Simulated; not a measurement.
Values are calculated unless marked as measured or tabulated.
Pr+, 58 electrons, occupied as [Xe] 4f3 6s1 (the NIST ground configuration). Code: a radial shooting solver on a logarithmic mesh with Libxc functionals. Model: Dirac Kohn-Sham, exchange-only PBE, spin-unpolarised, spherical densities, finite nucleus; open shells fill j = l - 1/2 first; Fermi nuclear charge, rms radius 4.8919 fm.

Radial electron density D(r) = 4 pi r^2 rho(r):

r (bohr)  D(r) (e/bohr)
0.001576          6.373
0.001835          8.133
0.002137          10.33
0.002487          13.04
0.002896          16.34
0.003398          20.56
0.003956          25.33
0.004605          30.86
0.005361          37.15
0.006241          44.07
0.007266          51.42
0.008527          59.25
0.009926          66.27
0.01156           72.30
0.01345           76.73
0.01566           79.06
0.01823           79.05
0.0214            76.80
0.02491           73.46
0.029             70.48
0.03376           69.63
0.0393            72.40
0.04612           79.59
0.05369           89.00
0.0625            97.73
0.07276           102.0
0.08471           99.39
0.09861           90.81
0.1157            80.36
0.1347            75.28
0.1568            77.92
0.1826            85.03
0.2126            88.46
0.2474            81.28
0.2904            62.97
0.338             44.27
0.3935            33.81
0.4581            33.72
0.5334            37.80
0.6259            37.96
0.7286            31.68
0.8483            22.62
0.9875            15.24
1.15              11.16
1.338             9.252
1.571             7.660
1.828             5.756
2.129             3.745
2.478             2.147
2.885             1.165
3.358            0.6723
3.941            0.4259
4.588            0.2822
5.341            0.1687
6.218           0.08448
7.239           0.03349
8.427          0.009945
9.889          0.001920
11.51         0.0002721

D(r) has 4 maxima, at r = 0.0168, 0.0745, 0.209, 0.582 bohr, and minima at 0.0327, 0.138, 0.423 bohr, inside which lie 2.02, 11.20, 29.07 electrons.

Cost: the calculation behind this took 0.19 s of wall time on one thread (processor not recorded).
